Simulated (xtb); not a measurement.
xtb input (GFN2-xTB):

```bash
xtb mol.xyz --gfn 2 --ohess tight --chrg -1 --uhf 0
```
mol.xyz:
```
4

Br    -1.75723250    -1.36013656    -0.32950892
Ge    -0.05001904     0.03484006     0.87879761
Br     2.01469963    -0.88850153    -0.22303135
Br    -0.29779393     2.20826693    -0.32579069
```

Output:

```
           -------------------------------------------------
          |                Calculation Setup                |
           -------------------------------------------------

           -------------------------------------------------
          |                 G F N 2 - x T B                 |
           -------------------------------------------------

        Reference                      10.1021/acs.jctc.8b01176
      * Hamiltonian:
        H0-scaling (s, p, d)           1.850000    2.230000    2.230000
        zeta-weighting                 0.500000
      * Dispersion:
        s8                             2.700000
        a1                             0.520000
        a2                             5.000000
        s9                             5.000000
      * Repulsion:
        kExp                           1.500000    1.000000
        rExp                           1.000000
      * Coulomb:
        alpha                          2.000000
        third order                    shell-resolved
        anisotropic                    true
        a3                             3.000000
        a5                             4.000000
        cn-shift                       1.200000
        cn-exp                         4.000000
        max-rad                        5.000000

          ...................................................
          :                      SETUP                      :
          :.................................................:
          :  # basis functions                  40          :
          :  # atomic orbitals                  36          :
          :  # shells                           12          :
          :  # electrons                        26          :
          :  max. iterations                   250          :
          :  Hamiltonian                  GFN2-xTB          :
          :  restarted?                      false          :
          :  GBSA solvation                  false          :
          :  PC potential                    false          :
          :  electronic temp.          300.0000000     K    :
          :  accuracy                    1.0000000          :
          :  -> integral cutoff          0.2500000E+02      :
          :  -> integral neglect         0.1000000E-07      :
          :  -> SCF convergence          0.1000000E-05 Eh   :
          :  -> wf. convergence          0.1000000E-03 e    :
          :  Broyden damping             0.4000000          :
          :  net charge                         -1          :
          :  unpaired electrons                  0          :
          ...................................................

 iter      E             dE          RMSdq      gap      omega  full diag
   1    -14.2685522 -0.142686E+02  0.107E+01    3.83       0.0  T
   2    -14.1019477  0.166605E+00  0.162E+01    6.40       1.0  T
   3    -14.5754870 -0.473539E+00  0.761E+00    5.66       1.0  T
   4    -14.5526428  0.228442E-01  0.559E+00    4.45       1.0  T
   5    -14.6183758 -0.657330E-01  0.332E+00    5.62       1.0  T
   6    -14.6591051 -0.407293E-01  0.698E-01    5.21       1.0  T
[...]

Topologies differ in total number of bonds
Writing topology from bond orders to xtbtopo.mol

molecular dipole:
                 x           y           z       tot (Debye)
 q only:        0.000       0.020       1.364
   full:       -0.024       0.031       2.185       5.556
molecular quadrupole (traceless):
                xx          xy          yy          xz          yz          zz
 q only:       -6.290      -0.005      -6.313      -0.650       0.242      12.602
  q+dip:      -10.635      -0.017     -10.674      -1.096       0.408      21.309
   full:      -10.459      -0.017     -10.498      -1.080       0.401      20.957

           -------------------------------------------------
          |                Geometry Summary                 |
           -------------------------------------------------

      molecular mass/u    :      312.3381335
   center of mass at/Å    :       -0.0219667      -0.0016480      -0.0203232
  moments of inertia/u·Å² :        0.6670457E+03   0.6672485E+03   0.1181548E+04
rotational constants/cm⁻¹ :        0.2527208E-01   0.2526440E-01   0.1426742E-01

           -------------------------------------------------
          |               Frequency Printout                |
           -------------------------------------------------
 projected vibrational frequencies (cm⁻¹)
eigval :       -0.00    -0.00    -0.00     0.00     0.00     0.00
eigval :       62.36    62.43    84.04   195.26   195.46   231.75
 reduced masses (amu)
   1: 77.94   2: 78.47   3: 79.84   4: 78.61   5: 79.09   6: 79.12   7: 79.43   8: 79.43
   9: 78.30  10: 75.43  11: 75.43  12: 75.92
 IR intensities (km·mol⁻¹)
   1:  1.51   2:  1.57   3:  1.65   4:  2.50   5:  2.98   6:  2.73   7:  1.05   8:  1.00
   9:  4.98  10: 34.01  11: 34.06  12: 32.97
 Raman intensities (Ä⁴*amu⁻¹)
   1:  0.00   2:  0.00   3:  0.00   4:  0.00   5:  0.00   6:  0.00   7:  0.00   8:  0.00
   9:  0.00  10:  0.00  11:  0.00  12:  0.00
 output can be read by thermo (or use thermo option).
 writing <g98.out> molden fake output.
 recommended (thermochemical) frequency scaling factor: 1.0
           -------------------------------------------------
          |             Thermodynamic Functions             |
           -------------------------------------------------

c3v symmetry found (for desy threshold:  0.10E+00) used in thermo

          ...................................................
          :                      SETUP                      :
          :.................................................:
          :  # frequencies                           6      :
          :  # imaginary freq.                       0      :
          :  linear?                             false      :
          :  only rotor calc.                    false      :
          :  symmetry                              c3v      :
          :  rotational number                       3      :
          :  scaling factor                  1.0000000      :
          :  rotor cutoff                   50.0000000 cm⁻¹ :
Note: The following floating-point exceptions are signalling: IEEE_DENORMAL
normal termination of xtb
          :  imag. cutoff                  -20.0000000 cm⁻¹ :
          :.................................................:

    mode    ω/cm⁻¹     T·S(HO)/kcal·mol⁻¹    T·S(FR)/kcal·mol⁻¹   T·S(vib)
   ------------------------------------------------------------------------
       1     62.36    -1.30622 ( 70.76%)    -0.99102 ( 29.24%)    -1.21404
       2     62.43    -1.30555 ( 70.85%)    -0.99068 ( 29.15%)    -1.21377
       3     84.04    -1.13128 ( 88.86%)    -0.90266 ( 11.14%)    -1.10582
       4    195.26    -0.64916 ( 99.57%)    -0.65294 (  0.43%)    -0.64917
       5    195.46    -0.64859 ( 99.57%)    -0.65264 (  0.43%)    -0.64860
       6    231.75    -0.55616 ( 99.78%)    -0.60220 (  0.22%)    -0.55626
   ------------------------------------------------------------------------

   temp. (K)  partition function   enthalpy   heat capacity  entropy
                                   cal/mol     cal/K/mol   cal/K/mol   J/K/mol
 298.15  VIB   177.                 2530.609     10.702     18.071
         ROT  0.584E+06              888.752      2.981     29.367
         INT  0.103E+09             3419.361     13.683     47.438
         TR   0.534E+28             1481.254      4.968     43.093
         TOT                        4900.6149    18.6510    90.5310   378.7817

       T/K    H(0)-H(T)+PV         H(T)/Eh          T*S/Eh         G(T)/Eh
   ------------------------------------------------------------------------
    298.15    0.780963E-02    0.970346E-02    0.430142E-01   -0.333107E-01
   ------------------------------------------------------------------------

         :::::::::::::::::::::::::::::::::::::::::::::::::::::
         ::                  THERMODYNAMIC                  ::
         :::::::::::::::::::::::::::::::::::::::::::::::::::::
         :: total free energy         -14.690873759914 Eh   ::
         ::.................................................::
         :: total energy              -14.657563027491 Eh   ::
         :: zero point energy           0.001893837783 Eh   ::
         :: G(RRHO) w/o ZPVE           -0.035204570206 Eh   ::
         :: G(RRHO) contrib.           -0.033310732423 Eh   ::
         :::::::::::::::::::::::::::::::::::::::::::::::::::::

optimized geometry written to: xtbopt.xyz

           -------------------------------------------------
          | TOTAL ENERGY              -14.657563027491 Eh   |
          | TOTAL ENTHALPY            -14.647859562710 Eh   |
          | TOTAL FREE ENERGY         -14.690873759914 Eh   |
          | GRADIENT NORM               0.000112098080 Eh/α |
          | HOMO-LUMO GAP               5.244096927823 eV   |
           -------------------------------------------------

------------------------------------------------------------------------
------------------------------------------------------------------------
 total:
 SCF:
 ANC optimizer:
 analytical hessian:
```

It need not be the lowest isomer of its formula. Whether it binds its extra electron was not tested at this geometry.
